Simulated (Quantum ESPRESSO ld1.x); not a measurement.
ld1.x (Quantum ESPRESSO 7.5) input

```
 &input
    atom='Am',
    iswitch=1,
    rel=1,
    lsd=1,
    dft='SLA-VWN',
    config='[Ar] 3d10 4s2 4p2',
    verbosity='high',
    prefix='ld1',
    max_out_wfc=37,
    file_charge='ld1.rho',
 /
```

Command: `OMP_NUM_THREADS=1 ld1.x < ld1.in > ld1.out`

Standard output:

```
     Program LD1 v.7.5 starts

     --------------------------- All-electron run ----------------------------

     scalar relativistic calculation

     atomic number is 95.00
     dft =SLA-VWN   lsd =1 sic =0 latt =0  beta=0.20 tr2=1.0E-14
     Exchange-correlation= SLA-VWN
                           (   1   2   0   0   0   0   0)
     mesh =2145 r(mesh) =  99.29777 a.u. xmin = -8.00 dx = 0.00800
     1 Ry =  13.60569312 eV, c = 137.03599908

     n l     nl                  e(Ry)          e(Ha)          e(eV)
     1 0     1S 1( 1.00)   -9518.445464033   -4759.222732016-129505.0479916
     2 0     2S 1( 1.00)   -2032.218378917   -1016.109189458 -27649.7396224
     2 1     2P 1( 3.00)   -1719.028115971    -859.514057985 -23388.5690157
     3 0     3S 1( 1.00)    -716.747767255    -358.373883628  -9751.8501679
     3 1     3P 1( 3.00)    -629.465655154    -314.732827577  -8564.3165355
     3 2     3D 1( 5.00)    -561.097581494    -280.548790747  -7634.1215059
     4 0     4S 1( 1.00)    -352.292880405    -176.146440202  -4793.1888202
     4 1     4P 1( 2.00)    -319.477269533    -159.738634766  -4346.7096890
     1 0     1S 2( 1.00)   -9518.192381547   -4759.096190774-129501.6046290
     2 0     2S 2( 1.00)   -2032.061704895   -1016.030852448 -27647.6079638
     2 1     2P 2( 3.00)   -1718.821728095    -859.410864047 -23385.7609656
     3 0     3S 2( 1.00)    -716.517914747    -358.258957374  -9748.7228652
     3 1     3P 2( 3.00)    -629.207092530    -314.603546265  -8560.7986118
     3 2     3D 2( 5.00)    -560.865247957    -280.432623978  -7630.9604471
     4 0     4S 2( 1.00)    -351.277068202    -175.638534101  -4779.3679911
     4 1     4P 2( 0.00)    -318.444283053    -159.222141527  -4332.6551920

     final scf error:  6.9E-15 reached in  18 iterations

     Etot =  -53894.550949 Ry,  -26947.275475 Ha, -733272.721219 eV
     Total magnetization:    2.00 Bohr mag.

     Ekin =   65617.981207 Ry,   32808.990604 Ha,  892778.115657 eV
     Encl = -127389.523929 Ry,  -63694.761965 Ha,-1733222.769665 eV
     Eh   =    8535.803722 Ry,    4267.901861 Ha,  116135.526001 eV
     Exc  =    -658.811950 Ry,    -329.405975 Ha,   -8963.593211 eV

     normalization and overlap integrals

     s(1S/1S) =  1.000000  <r> =   0.0130  <r2> =    0.0002  r(max) =   0.0076
     s(1S/2S) = -0.058894
     s(1S/3S) = -0.026079
     s(1S/4S) = -0.014886
     s(2S/2S) =  1.000000  <r> =   0.0545  <r2> =    0.0035  r(max) =   0.0459
     s(2S/3S) = -0.017314
     s(2S/4S) = -0.009344
     s(2P/2P) =  1.000000  <r> =   0.0512  <r2> =    0.0032  r(max) =   0.0397
     s(2P/3P) = -0.012952
     s(2P/4P) = -0.006852
     s(3S/3S) =  1.000000  <r> =   0.1386  <r2> =    0.0220  r(max) =   0.1288
     s(3S/4S) = -0.007071
     s(3P/3P) =  1.000000  <r> =   0.1426  <r2> =    0.0236  r(max) =   0.1319
     s(3P/4P) = -0.005965
     s(3D/3D) =  1.000000  <r> =   0.1292  <r2> =    0.0194  r(max) =   0.1080
     s(4S/4S) =  1.000000  <r> =   0.2736  <r2> =    0.0843  r(max) =   0.2709
     s(4P/4P) =  1.000000  <r> =   0.2864  <r2> =    0.0929  r(max) =   0.2865
     s(1S/1S) =  1.000000  <r> =   0.0130  <r2> =    0.0002  r(max) =   0.0076
     s(1S/2S) = -0.058893
     s(1S/3S) = -0.026081
     s(1S/4S) = -0.014901
     s(2S/2S) =  1.000000  <r> =   0.0545  <r2> =    0.0035  r(max) =   0.0459
     s(2S/3S) = -0.017315
     s(2S/4S) = -0.009352
     s(2P/2P) =  1.000000  <r> =   0.0512  <r2> =    0.0032  r(max) =   0.0397
     s(2P/3P) = -0.012954
     s(2P/4P) = -0.006853
     s(3S/3S) =  1.000000  <r> =   0.1385  <r2> =    0.0220  r(max) =   0.1288
     s(3S/4S) = -0.007078
     s(3P/3P) =  1.000000  <r> =   0.1426  <r2> =    0.0236  r(max) =   0.1319
     s(3P/4P) = -0.005968
     s(3D/3D) =  1.000000  <r> =   0.1291  <r2> =    0.0194  r(max) =   0.1080
     s(4S/4S) =  1.000000  <r> =   0.2735  <r2> =    0.0842  r(max) =   0.2709
     s(4P/4P) =  1.000000  <r> =   0.2863  <r2> =    0.0929  r(max) =   0.2843

     ------------------------ End of All-electron run ------------------------
```

Run on one thread of a shared host, so times are rough (Intel(R) Xeon(R) Processor @ 2.60GHz): 0.66 s of CPU time, 0.79 s wall, 18 iterations on 2145 mesh points.
